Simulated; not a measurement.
**What each rung costs, and what it gives**

Saddle point of CH$_{7}$Al$_{2}$O$_{4}$, doublet (CH₅Al₂O₃ ([CH3][Al][O][Al]([OH])[OH]) + H₂O → AlH₃O₃ ([OH][Al]([OH])[OH]) + CH₄AlO ([CH3][Al][OH]); bonds formed: O2–H7; dative contacts that become bonds: Al1–O8; bonds broken: H7–O8), PBE0-D4/def2-TZVP structure:

Al1  (-0.596, -1.296, 0.777)
O2  (0.513, 0.182, 0.463)
Al3  (0.776, 1.837, 0.205)
O4  (-0.495, 2.935, 0.061)
O5  (2.375, 2.356, 0.116)
C6  (-1.754, -1.643, -0.773)
H7  (1.232, -0.764, 0.492)
O8  (1.126, -2.009, 0.563)
H9  (-1.420, 2.701, 0.092)
H10  (2.614, 3.269, -0.031)
H11  (-1.167, -1.593, -1.697)
H12  (-2.563, -0.908, -0.843)
H13  (-2.218, -2.632, -0.719)
H14  (1.578, -2.434, 1.293)
(Å)

Barriers are electronic and count from the start structure reached by relaxing down the imaginary mode. Spin–orbit coupling is left out.

Basis: as named in each row; cores frozen in the correlated methods; orbitals are unrestricted. B3LYP uses VWN-RPA correlation. Extrapolation: Hartree–Fock as exp(−7.88 √X), correlation as X^−2.97.

Times are rough, for one single point on 4 threads of a shared host (AMD EPYC 7R13), with one NVIDIA H100 (or a share of it) where marked.

The estimate by CCSD(T) at an estimated basis limit (MP2 extrapolated from triple and quadruple zeta, plus CCSD(T) − MP2 in triple zeta) is 16.42 kcal/mol.

```tsv
method	basis	time (s)	barrier (kcal/mol)	method less estimate
HF	STO-3G	under 1	10.85	-5.57
PBE-D4	STO-3G	under 1	1.91	-14.52
SPW92	def2-SVP	1	12.76	-3.67
B3LYP-D4	6-31G	2	15.66	-0.76
PBE-D4	def2-SVP	2	13.67	-2.76
SPW92	def2-TZVPP	2 (H100)	12.91	-3.52
PBE-D4	def2-TZVPP	2 (H100)	13.68	-2.75
PBE0-D4	def2-SVP	3	15.19	-1.23
BLYP-D4	def2-TZVPP	3 (H100)	15.07	-1.36
CAM-B3LYP-D4	def2-TZVPP	3 (H100)	15.92	-0.50
PBE-QIDH	def2-TZVPP	3 (H100)	15.83	-0.60
B2PLYP	def2-TZVPP	3 (H100)	15.83	-0.60
r2SCAN-D4	def2-TZVPP	3 (H100)	14.65	-1.77
BHLYP-D4	def2-TZVPP	3 (H100)	17.82	1.39
CCSD(T)	def2-SVP	4 (H100)	17.44	1.02
B97M-V	def2-TZVPP	4 (H100)	17.53	1.11
wB97X-V	def2-TZVPP	4 (H100)	16.02	-0.40
RPA on PBE	def2-TZVPP	4 (H100)	15.32	-1.10
wB97M-V	def2-TZVPP	4 (H100)	16.17	-0.25
B3LYP-D4	def2-TZVPP	4 (H100)	15.93	-0.49
MP2	def2-QZVPP	5 (H100)	15.55	-0.87
PBE0-D4	def2-TZVPP	5 (H100)	14.99	-1.44
r2SCAN0-D4	def2-TZVPP	6 (H100)	15.63	-0.79
wB97M-V	def2-SVP	11	16.40	-0.03
CCSD(T)	def2-TZVPP	28 (H100)	16.45	0.02
```

All methods are single points on the PBE0-D4 structures.

The T1 diagnostic stays at or below 0.014. ⟨S²⟩ of the unrestricted Hartree–Fock references: 0.75 (a pure state has 0.75).

Labels in which every atom is bracketed show which atoms are joined, not bond orders.
